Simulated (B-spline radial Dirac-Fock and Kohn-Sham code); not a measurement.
# Radiative decay of the 2p3/2 hole in Hs⁵⁺

System: Hs⁵⁺, configuration [Rn] 5f14 6d3 (predicted ground configuration).

Level of theory: one-electron (LDA, Dirac) transition rates at Dirac-Fock energies; a radial atomic solver.

```tsv
line	multipole	energy (eV)	width (meV)	share (%)
Lℓ	E1	15693.9	429	5.68
L3-M2	E2	16185.4	5.79	0.0767
L3-M3	E2	18290.0	5.55	0.0736
Lα2	E1	19036.0	553	7.34
Lα1	E1	19408.6	4850	64.3
Lβ6	E1	22357.1	111	1.47
L3-N3	E2	23186.5	1.61	0.0214
Lβ15	E1	23548.5	118	1.56
Lβ2	E1	23648.4	1110	14.7
L3-N6	E2	24125.5	2.69	0.0356
L3-N7	E2	24153.7	14.5	0.192
Lβ7	E1	24327.7	32.1	0.425
L3-O4	E1	24744.0	27.4	0.364
Lβ5	E1	24767.9	259	3.43
L3-P1	E1	24881.7	7.40	0.0982
L3-O7	E2	24949.8	2.86	0.0379
L3-P5	E1	24995.9	10.6	0.140
```

The listed lines hold 100.0 % of the radiative rate. The radiative width is 7.54 eV in the length form and 7.66 eV in the velocity form; the two differ because the transition energies are not eigenvalue differences of the potential that gave the orbitals.

Values without a named source are computed, but for edge energies of neutral atoms, which are taken from tables.
